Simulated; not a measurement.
Reactions of ClFH3HfNO, SMILES `[NH2][Hf]([OH])([F])[Cl]`.

Program: an electronic-structure code. Geometries: PBE0-D4/def2-TZVP. ΔE: electronic, gas phase. CBS: MP2 limit from def2 TZ/QZ plus the TZ coupled-cluster correction, frozen cores. This one scheme is used for every species. DFT in def2-TZVPP. B3LYP here is the variant with VWN-RPA as its local correlation; programs differ in this. def2 core potentials past Kr. For Br, Ga, Hf, Sn, Ta outer-core shells are correlated without core-valence functions, which leaves a few kJ/mol of doubt a bond. Scalar relativity is left out up to krypton. Each species was taken in one conformer, which may not be the lowest.

```
                                                                                                                 reaction  HF/CBS(def2) (kJ/mol)  ωB97X-V (kJ/mol)  B3LYP-D4 (kJ/mol)  PBE-D4 (kJ/mol)
                      `[NH2][Hf]([OH])([F])[Cl]` + `[NH2][Ga]([F])[F]` → `[NH2][Hf]([NH2])([OH])[Cl]` + `[F][Ga]([F])[F]`                     92                98                 97               95
                                          `[NH2][Hf]([OH])([F])[Cl]` + `NB(Br)Br` → `[OH][Hf]([F])([Cl])[Br]` + `NB(N)Br`                   -139              -116               -116             -109
                                                       `[NH2][Hf]([OH])([F])[Cl]` + H–F → `[NH2][Hf]([F])([F])[Cl]` + H₂O                    -48               -48                -47              -49
`[NH2][Hf]([OH])([F])[Cl]` + `[NH]=[Ta]([NH2])([NH2])[NH2]` → `[NH2][Hf]([NH2])([F])[Cl]` + `[NH]=[Ta]([NH2])([NH2])[OH]`                     10                 9                  8                7
                                                       `[NH2][Hf]([OH])([F])[Cl]` + HBr → `[OH][Hf]([F])([Cl])[Br]` + NH₃                   -106               -94                -93              -93
                                        `[NH2][Hf]([OH])([F])[Cl]` + dimethylamine → `C[N](C)[Hf]([NH2])([OH])[Cl]` + H–F                    145               123                117              112
                  `[NH2][Hf]([OH])([F])[Cl]` + `[Br][SnH]([Br])[Br]` → `[NH2][Hf]([F])([Cl])[Br]` + `[OH][SnH]([Br])[Br]`                     48                46                 49               44
                                                       `[NH2][Hf]([OH])([F])[Cl]` + H₂S → `[OH][Hf]([F])([SH])[Cl]` + NH₃                    -22               -23                -24              -30
                                                    `[NH2][Hf]([OH])([F])[Cl]` + NH₃ → `[NH2][Hf]([NH2])([OH])[Cl]` + H–F                    131               126                123              120
                                                      `[NH2][Hf]([OH])([F])[Cl]` + HBr → `[NH2][Hf]([F])([Cl])[Br]` + H₂O                    -31               -24                -25              -29
```

Task: Give the CCSD(T)/CBS values in the same order. (Estimate.)

Result: the program gave: 97, -113, -41, 11, -97, 105, 45, -26, 113, -33 kJ/mol.

Largest T1 diagnostic: 0.018, for `[NH]=[Ta]([NH2])([NH2])[OH]`.

Wall-clock times of runs on species here (2 to 16 atoms): PBE-D4/def2-TZVPP single point (22 runs), 0.2 to 12 s each on 2 to 4 threads, plus one NVIDIA H100 GPU for 2 of the runs; PBE0-D4/def2-TZVPP single point (22 runs), 0.15 to 14 s each on 2 to 4 threads, plus one NVIDIA H100 GPU for 2 of the runs; B3LYP-D4/def2-TZVPP single point (22 runs), 0.25 to 27 s each on 2 to 4 threads, plus one NVIDIA H100 GPU for 2 of the runs; PBE0-D4/def2-TZVP relaxation (22 runs), 0.6 s to 1.7 min each on 2 to 4 threads, plus one NVIDIA H100 GPU for 2 of the runs; CCSD(T)/def2-TZVPP single point (22 runs), 0.25 s to 11 min each on 2 to 4 threads, plus one NVIDIA H100 GPU for 3 of the runs; PBE0-D4/def2-TZVP vibrational analysis (22 runs), 0.8 s to 4.9 min each on 2 to 4 threads, plus one NVIDIA H100 GPU for 2 of the runs. They ran on various AMD EPYC, Arm Neoverse and Intel Xeon processors (where recorded). Some hosts and some GPUs were shared, and the program was a development build.
